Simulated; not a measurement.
Og I, 118 electrons, occupied as [Rn] 5f14 6d10 7s2 7p6 (a chosen configuration; the ground configuration is not known). Calculated with a radial shooting solver on a logarithmic mesh with Libxc functionals: scalar-relativistic Kohn-Sham, r2SCAN, spin-polarised, spherical densities, finite nucleus; meta-GGA in the generalised Kohn-Sham scheme; Fermi nuclear charge, rms radius 6.14 fm (estimated from 0.836 A^(1/3) + 0.57 fm).

Unscreened Slater integrals over Kohn-Sham orbitals (eV). They are taken over the spin-up orbitals.

| integral | value |
|---|---|
| F0(7p,7p) | 9.1555 |
| F2(7p,7p) | 4.9527 |
| F0(7p,7s) | 10.608 |
| G1(7p,7s) | 5.0097 |
| F0(7p,6d) | 11.235 |
| F2(7p,6d) | 3.8251 |
| G1(7p,6d) | 1.4522 |
| G3(7p,6d) | 1.2283 |
| F0(7p,6p) | 11.563 |
| F2(7p,6p) | 2.9119 |
| G0(7p,6p) | 0.43443 |
| G2(7p,6p) | 0.61245 |
| F0(7s,7s) | 13.586 |
| F0(7s,6d) | 15.346 |
| G2(7s,6d) | 4.9504 |
| F0(7s,6p) | 16.244 |
| G1(7s,6p) | 2.1511 |
| F0(6d,6d) | 18.843 |
| F2(6d,6d) | 10.170 |
| F4(6d,6d) | 6.9271 |
| F0(6d,6p) | 20.974 |
| F2(6d,6p) | 10.732 |
| G1(6d,6p) | 12.373 |
| G3(6d,6p) | 7.8777 |
| F0(6p,6p) | 24.373 |
| F2(6p,6p) | 13.385 |

The run behind this took 0.34 s of wall time on one thread (processor not recorded).
